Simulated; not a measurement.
One geometry of C₂H₅FSi (`C=C(F)[SiH3]`), several functionals.

```yaml
crystal:
  periodic: [false, false, false]
  atoms:
    - {symbol: C, position_ang: [0.423608, 1.216293, -0.907767]}
    - {symbol: C, position_ang: [0.640166, 0.237916, -0.043384]}
    - {symbol: F, position_ang: [1.893250, 0.046401, 0.432522]}
    - {symbol: Si, position_ang: [-0.631763, -0.966295, 0.630853]}
    - {symbol: H, position_ang: [1.224525, 1.866221, -1.242617]}
    - {symbol: H, position_ang: [-0.573414, 1.378467, -1.294519]}
    - {symbol: H, position_ang: [-1.939235, -0.626678, 0.017594]}
    - {symbol: H, position_ang: [-0.242310, -2.355664, 0.281707]}
    - {symbol: H, position_ang: [-0.706227, -0.842960, 2.108410]}
basis:
  gaussian: {orbitals: def2-TZVPP}
hamiltonian: {xc: r2scan, dispersion: d4}
output: {forces: true, orbitals: {seedname: orbitals}}
```

```sh
$ dft run in.yaml --threads 2 --pin off --events-out ev --progress --plain --max-ram 4352MiB
```

Shortened log:

```
Functional definition: r2SCAN
1099 factors; their error is unknown
mean field evaluation 1: about -12742.0516 eV, gradient 5.1e1 eV
mean field evaluation 2: about -12736.1633 eV, gradient 6.4e1 eV
mean field evaluation 4: about -12747.9568 eV, gradient 7.5e0 eV
mean field evaluation 8: about -12748.0848 eV, gradient 3.1e-1 eV
mean field evaluation 16: about -12748.0545 eV, gradient 2.0e-4 eV
mean field -12748.05453307 eV, -468.4823631484 hartree, gradient 3.6e-5 eV, S^2 0.000000; 0 other end points of the search recorded, 0 dependent functions left out
reference -12748.05454487 eV, -468.4823635824 hartree; 20, 20 occupied and 185, 185 virtual orbitals, 1099 factors
Total energy: -12748.09208799 eV, -468.4837432666 hartree
Atom 0 at     0.423608     1.216293    -0.907767 Å, force    -0.022443     0.198343    -0.169803 eV/Å
Atom 1 at     0.640166     0.237916    -0.043384 Å, force    -0.346172    -0.111953     0.004920 eV/Å
Atom 2 at     1.893250     0.046401     0.432522 Å, force     0.343350    -0.059185     0.136041 eV/Å
Atom 3 at    -0.631763    -0.966295     0.630853 Å, force    -0.013858    -0.015540     0.009304 eV/Å
Atom 4 at     1.224525     1.866221    -1.242617 Å, force    -0.009354    -0.006920     0.003353 eV/Å
Atom 5 at    -0.573414     1.378467    -1.294519 Å, force     0.023970    -0.006366     0.011270 eV/Å
Atom 6 at    -1.939235    -0.626678     0.017594 Å, force     0.027741    -0.012656     0.017602 eV/Å
Atom 7 at    -0.242310    -2.355664     0.281707 Å, force    -0.006680     0.023591     0.013478 eV/Å
Atom 8 at    -0.706227    -0.842960     2.108410 Å, force     0.003446    -0.009314    -0.026164 eV/Å
Dipole moment:    -0.223424     0.068773    -0.113493 e Å
```

It took 4.2 s on 2 threads of an Arm Neoverse V2 on a shared host, with 0.23 GiB of host memory at the peak.

The same input with `hamiltonian: {xc: lda}` and no forces (abridged; 1.1 s):

```
Functional definition: SPW92
mean field evaluation 16: about -12681.9172 eV, gradient 4.2e-5 eV
mean field -12681.91722108 eV, -466.0518617624 hartree, gradient 4.2e-5 eV, S^2 0.000000
Total energy: -12681.91725803 eV, -466.0518631205 hartree
```

With the line `hamiltonian: {xc: {name: LC-wPBE}}` and no forces (abridged; 2.1 s):

```
Functional definition: LC-wPBE
mean field evaluation 16: about -12745.8009 eV, gradient 3.2e-5 eV
mean field -12745.80091669 eV, -468.3995442741 hartree, gradient 3.2e-5 eV, S^2 0.000000
Total energy: -12745.80091669 eV, -468.3995442743 hartree
```

Changing it to `hamiltonian: {xc: {name: r2SCAN0}, dispersion: d4}` and no forces (abridged; 3.6 s):

```
Functional definition: r2SCAN0
mean field -12747.32791703 eV, -468.4556605015 hartree, gradient 2.0e-5 eV, S^2 0.000000
Total energy: -12747.37177988 eV, -468.4572724317 hartree
```

Changing it to `hamiltonian: {xc: {name: PBE-QIDH}}` and no forces (abridged; 4.4 s):

```
Functional definition: PBE-QIDH
mean field evaluation 16: about -12732.4960 eV, gradient 5.9e-5 eV
mean field -12732.49599218 eV, -467.9105973167 hartree, gradient 3.2e-6 eV, S^2 0.000000
8 core orbitals not correlated: weight in the atoms' cores, before any rotation towards them, 1.000 or more for the frozen orbitals, at most 0.000 for the correlated occupied ones
second order -21.26752063 eV of doubles, -0.00000000 eV of singles
Total energy: -12739.58517770 eV, -468.1711200793 hartree
```

The same input with `hamiltonian: {xc: {name: r2SCANh}, dispersion: d4}` and no forces (abridged; 4.1 s):

```
Functional definition: r2SCANh
mean field evaluation 16: about -12747.7524 eV, gradient 6.6e-5 eV
mean field -12747.75236934 eV, -468.4712588364 hartree, gradient 1.2e-5 eV, S^2 0.000000
Total energy: -12747.79207443 eV, -468.4727179714 hartree
```
